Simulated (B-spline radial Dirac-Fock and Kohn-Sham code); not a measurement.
X-ray scattering factor of Se²⁻

System: selenium as Se²⁻, [Ar] 3d10 4s2 4p6, inside a Watson sphere of charge +2 and radius 1.98 Å (a model of the Madelung potential; inside it an electron's potential energy is lowered by 14.5 eV).

The run's input, task.json:

```json
{"items": [{
  "Z": 34,
  "q": -2,
  "cfg": [[1, 0, 2], [2, 0, 2], [2, 1, 6], [3, 0, 2], [3, 1, 6], [3, 2, 10], [4, 0, 2], [4, 1, 6]],
  "A": 80,
  "rrms": 4.14,
  "watson": [2, 1.98],
  "do": ["scatter"],
  "s": [0.0, 0.05, 0.1, 0.15, 0.2, 0.25, 0.3, 0.35, 0.4, 0.45, 0.5, 0.6, 0.7, 0.8, 0.9, 1.0, 1.1, 1.2, 1.4, 1.6, 1.8, 2.0, 2.5, 3.0, 3.5, 4.0, 5.0, 6.0],
  "pz": [0, 0.1, 0.2, 0.3, 0.4, 0.5, 0.6, 0.8, 1.0, 1.2, 1.4, 1.6, 1.8, 2.0, 2.5, 3.0, 4.0, 5.0, 7.0, 10.0, 15.0, 20.0, 30.0, 40.0, 60.0, 100.0],
  "hv_scatter": [1000, 2000, 5000, 8047.8, 17479.3, 200000, 500000, 1000000]
}]}
```

Command: `python xray_run.py task.json out`

Method: Dirac-Fock densities. Computed with a radial finite-basis atomic code. f₀ is the Fourier transform of the spherical electron density, S the Waller-Hartree incoherent function, and s = sin θ/λ.

| s (Å⁻¹) | f₀ | S |
| --- | --- | --- |
| 0 | 36.000 | 0.000 |
| 0.05 | 34.854 | 1.410 |
| 0.1 | 32.181 | 4.020 |
| 0.15 | 29.290 | 6.337 |
| 0.2 | 26.843 | 8.360 |
| 0.25 | 24.872 | 10.117 |
| 0.3 | 23.210 | 11.596 |
| 0.35 | 21.720 | 12.874 |
| 0.4 | 20.323 | 14.030 |
| 0.45 | 18.984 | 15.113 |
| 0.5 | 17.694 | 16.142 |
| 0.6 | 15.279 | 18.054 |
| 0.7 | 13.149 | 19.779 |
| 0.8 | 11.362 | 21.327 |
| 0.9 | 9.926 | 22.709 |
| 1 | 8.806 | 23.933 |
| 1.1 | 7.950 | 25.009 |
| 1.2 | 7.297 | 25.948 |
| 1.4 | 6.395 | 27.481 |
| 1.6 | 5.775 | 28.673 |
| 1.8 | 5.263 | 29.635 |
| 2 | 4.783 | 30.438 |
| 2.5 | 3.658 | 31.961 |
| 3 | 2.745 | 32.976 |
| 3.5 | 2.108 | 33.645 |
| 4 | 1.703 | 34.100 |
| 5 | 1.292 | 34.686 |
| 6 | 1.092 | 35.076 |

f₀ starts at the number of electrons, 36, and has fallen to half at s ≈ 0.49 Å⁻¹. The sum of ⟨r²⟩ over the electrons is 66.56 bohr².
